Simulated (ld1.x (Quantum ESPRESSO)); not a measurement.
**Cutoff test, Ru, TM**

* Element: ruthenium (Ru)
* Generator: ld1.x (Quantum ESPRESSO) 7.5
* Type: norm-conserving Troullier–Martins (Kleinman–Bylander form)
* Functional: LDA (PZ)
* Relativity: scalar-relativistic
* Frozen core: [Ar] 3d10
* Valence charge: 16
* Reference configuration: 4s2 4p6 4d7 5s1 5p0
* Partial waves: 4p (bound): rc 1.05 bohr; 4d (bound): rc 2.15 bohr; 4s (bound): rc 1.10 bohr
* Local potential: the s channel
* Core correction: none

Occupied shells without a wave of their own: 5s. They enter only through the test configuration that unscreens the potential.

The pseudo-atom Hamiltonian at the reference potential is diagonalised in spherical Bessel functions j_l(qr) that vanish at 20 bohr, with q² up to the cutoff. All-electron valence levels (Ry): 4p -3.4198, 5p -0.0761, 4d -0.3971, 4s -5.6183, 5s -0.3321.

Task: How do the lowest levels (Ry) of each channel move with the cutoff, and are there ghosts?

Result:

| cutoff (Ry) | p #1 | p #2 | d #1 | s #1 | s #2 | s #3 | f #1 | Σ f·Δε (mRy) |
| --- | --- | --- | --- | --- | --- | --- | --- | --- |
| 8 | -2.3371 | -0.0337 | 0.0375 | -4.6271 | -0.2562 | 0.0192 | 0.1105 | 11602.8 |
| 15 | -3.2134 | -0.0667 | -0.1050 | -4.7393 | -0.2617 | 0.0186 | 0.1105 | 5117.8 |
| 21 | -3.3262 | -0.0739 | -0.2797 | -5.0733 | -0.2842 | 0.0162 | 0.1105 | 2527.7 |
| 30 | -3.3382 | -0.0754 | -0.3727 | -5.3845 | -0.3115 | 0.0134 | 0.1105 | 1154.8 |
| 45 | -3.3785 | -0.0762 | -0.3968 | -5.5685 | -0.3331 | 0.0113 | 0.1105 | 354.7 |
| 60 | -3.4084 | -0.0771 | -0.3970 | -5.5758 | -0.3348 | 0.0111 | 0.1105 | 158.1 |
| 80 | -3.4172 | -0.0775 | -0.3971 | -5.5915 | -0.3356 | 0.0111 | 0.1105 | 72.3 |
| 100 | -3.4175 | -0.0775 | -0.3971 | -5.6106 | -0.3371 | 0.0109 | 0.1105 | 30.5 |
| 140 | -3.4195 | -0.0775 | -0.3971 | -5.6167 | -0.3379 | 0.0108 | 0.1105 | 5.6 |
| 200 | -3.4198 | -0.0775 | -0.3971 | -5.6181 | -0.3380 | 0.0108 | 0.1105 | 0.9 |
| 260 | -3.4199 | -0.0775 | -0.3971 | -5.6184 | -0.3380 | 0.0108 | 0.1105 | 0.1 |
| 400 | -3.4199 | -0.0775 | -0.3971 | -5.6184 | -0.3380 | 0.0108 | 0.1105 | 0.0 |

Result: no extra level below or beside the all-electron valence levels (p, d, s, f tested); 10 mRy is reached at 140 Ry and 1 mRy at 200 Ry.

The calculation behind this took 1.6 s of wall time on one thread (processor not recorded).
